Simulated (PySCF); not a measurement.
Isomers of C5H8N2OS.

All values: PBE0/def2-SVPD (PySCF) at GFN2-xTB geometries, gas phase, one conformer each. Core orbitals are frozen in the response; Δα² is half the sum of the squared differences of the principal polarisabilities.

Task: Rank by polarisability anisotropy Δα, highest first.
A. `[CH3:1][CH2:2][c:3]1[n:4][s:5][n:6][c:7]1[CH2:8][OH:9]` with C1–C2–C3–N4 95°, N6–C7–C8–O9 -19°, C7–C8–O9–H 29°
B. `[CH3:1][CH:2]([CH3:3])[O:4][c:5]1[cH:6][n:7][s:8][n:9]1` with C1–C2–O4–C5 -78°, C2–O4–C5–C6 180°
C. `[CH3:1][CH2:2][O:3][CH2:4][c:5]1[n:6][cH:7][s:8][n:9]1` with C1–C2–O3–C4 177°, C2–O3–C4–C5 -75°, O3–C4–C5–N6 -108°

Result: B (6.52 Å³), A (6.05 Å³), C (5.35 Å³).

All values together:

```tsv
SMILES	μ (D)	HOMO (eV)	LUMO (eV)	α (Å³)	Δα (Å³)
CC(C)Oc1cnsn1	2.28	-7.08	-1.32	13.86	6.52
CCc1nsnc1CO	2.01	-7.57	-1.57	13.87	6.05
CCOCc1ncsn1	1.81	-7.49	-1.55	13.89	5.35
COCCc1ncns1	3.78	-7.55	-1.00	13.82	6.40
```

Conformers: `[CH3:1][CH:2]([CH3:3])[O:4][c:5]1[cH:6][n:7][s:8][n:9]1` with C1–C2–O4–C5 -78°, C2–O4–C5–C6 180°; `[CH3:1][CH2:2][c:3]1[n:4][s:5][n:6][c:7]1[CH2:8][OH:9]` with C1–C2–C3–N4 95°, N6–C7–C8–O9 -19°, C7–C8–O9–H 29°; `[CH3:1][CH2:2][O:3][CH2:4][c:5]1[n:6][cH:7][s:8][n:9]1` with C1–C2–O3–C4 177°, C2–O3–C4–C5 -75°, O3–C4–C5–N6 -108°; `[CH3:1][O:2][CH2:3][CH2:4][c:5]1[n:6][cH:7][n:8][s:9]1` with C1–O2–C3–C4 171°, O2–C3–C4–C5 -60°, C3–C4–C5–N6 -145°.

Run times: 4 timed runs behind this (TDDFT PBE0/def2-SVPD; inputs of 17 atoms) took 56 to 91 s of wall time each, on one thread of various Arm Neoverse and Intel Xeon processors. The hosts were shared with other jobs, which can slow a run.
